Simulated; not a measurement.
Initial-state core-level shifts of the berkelium ion Bk2+ when its valence configuration changes from [Rn] 5f9. Method: Dirac Kohn-Sham, PBE, spin-unpolarised, spherical densities, point nucleus; open shells fill j = l - 1/2 first; computed with a radial shooting solver on a logarithmic mesh with Libxc functionals. Shifts are changes of the shell-averaged eigenvalues in eV (positive: less bound).

valence	4p	4d	6s	6p
5f8 7p1	-7.856	-7.856	-6.168	-5.224
5f8 6d1	-5.091	-5.089	-3.328	-2.592
5f7.5 7p1.5	-12.083	-12.082	-9.337	-7.874
5f8.5 7p0.5	-3.817	-3.817	-3.045	-2.591
5f8 7s1	-6.855	-6.855	-5.159	-4.262
5f8.5 7s0.5	-3.312	-3.312	-2.531	-2.098
5f7 7s2	-14.532	-14.530	-10.615	-8.712

Timing: 8 timed runs behind this took 0.31 to 0.34 s of wall time each (median 0.33 s), on one thread (processor not recorded).
